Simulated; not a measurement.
Coupled-cluster diagnostics for the cluster La2O3⁻.

Geometry of the doublet (PBE0-D4/def2-SVPD):

```xyz
5

La    0.601    1.542   -0.525
La   -1.151   -1.263    0.302
O    -1.398    0.706   -0.565
O     0.845   -0.217    1.057
O     1.103   -0.769   -0.268
```

In the def2 sets La takes a core potential; there is no spin–orbit coupling. Correlated methods freeze 3 core orbitals; core or outer-core shells of La are correlated, in sets that lack core-valence functions. The structure holds one bond between oxygen atoms, so isomers without such links may lie far lower. Another isomer (doublet) lies 3.57 eV lower at PBE0-D4/def2-TZVPD; other spin states weren't run for this one.

Question: Estimate the CCSD(T) correlation energy, the shares of MP2 and (T), T1 and the reference's ⟨S²⟩ for: charge -1, doublet, own geometry in def2-SVPD; and the rough time on 4 threads of Intel Xeon on a shared host.

Answer: 
```csv
state,basis,correlation (eV),MP2 share (%),(T) share (%),T1,⟨S²⟩ (pure),wall time,remarks
"charge -1, doublet, own geometry",def2-SVPD,-27.500,95.0,4.7,0.064,1.59 (0.75),4.9 min,"large T1, spin-contaminated"
```
Customary marks for T1 are 0.02 (closed shells), 0.045 (open shells) and about 0.05 (3d metals). T1 exceeds 0.02 in 1 of 1 rows and 0.045 in 1; the higher it lies, the less the single-reference result can be trusted.
